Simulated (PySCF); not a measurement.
[Th(S2)]2+: one run

[Th(S2)]2+ (singlet). PySCF 2.14.0, RKS PBE0, Th Stuttgart RSC 1997 with ECP60, S def2-SVP; non-relativistic Hamiltonian with scalar-relativistic core potentials where named; density fitting; no spin-orbit coupling. Purpose: singlet excitations, Tamm-Dancoff PBE0.

```python
mol = gto.M(atom='''
Th    -0.00000    -0.00000    -0.34568
S      1.08622    -0.00000     1.87506
S     -1.08622     0.00000     1.87506''',
    basis={'Th': 'Stuttgart RSC 1997', 'S': 'def2-SVP'},
    ecp={'Th': 'Stuttgart RSC 1997'},
    charge=2, spin=0)
mf = dft.RKS(mol, xc='PBE0')
mf.grids.atom_grid = (50, 194)  # f atoms: unpruned, at least (60, 302)
mf = mf.density_fit()  # fitting sets: Th AutoAux, S def2-universal-JKFIT
mf.conv_tol = 1e-08; mf.max_cycle = 55
mf.kernel(dm0)  # dm0: converged density of the relaxed state
td = mf.TDA(); td.nstates = 8; td.kernel()
```

Run from Python with OMP_NUM_THREADS=2; the lines above give its settings. Where DIIS fails, smearing, a level shift and second-order steps follow.
It took 38 s on 2 threads of Arm Neoverse V2 (shared host), from an already converged density.

Task: Where do the frontier levels lie, over both spins?

Result: HOMO -17.00 eV, LUMO -13.26 eV. 

Task: What are the Mulliken charges and spins?

Result: 
| atom | charge (e) | spin (e) |
| --- | --- | --- |
| Th1 | 1.579 | 0.000 |
| S2 | 0.211 | 0.000 |
| S3 | 0.211 | 0.000 |

Task: Which singlet excitations follow (Tamm-Dancoff, 8 states)?

Result: 
| state | eV | oscillator strength |
| --- | --- | --- |
| 1 | 2.18 | 0.0009 |
| 2 | 2.27 | 0.0000 |
| 3 | 2.32 | 0.0002 |
| 4 | 2.34 | 0.0000 |
| 5 | 2.42 | 0.0020 |
| 6 | 2.55 | 0.0000 |
| 7 | 2.57 | 0.0029 |
| 8 | 2.57 | 0.0047 |
Functionals without range separation put charge-transfer states too low; the basis has no diffuse functions.

The geometry was relaxed with PBE (Th Stuttgart RSC 1997 with ECP60, S def2-SVP).
